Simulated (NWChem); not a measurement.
|  | SMILES | formula | geometry optimised at |
|---|---|---|---|
| A | S[TeH] | H2TeS | PBE0/def2-SVP |
| B | [Be]([Br])[CH3] | CH3BeBr | B3LYP/6-31G* (spherical d) |
| C | [MgH][SH] | MgH2S | PBE0/def2-SVP |
| D | FB[SeH] | BH2SeF | PBE0/def2-SVP |

Problem. Rank by lowest singlet excitation energy, lowest first, as NWChem gives it at PBE/def2-SVPD, full TDDFT; def2 core potentials past Kr. Flexible species stand in one conformer each, which need not be the lowest.

Solution. A (3.04 eV), C (4.41 eV), D (5.67 eV), B (6.55 eV)
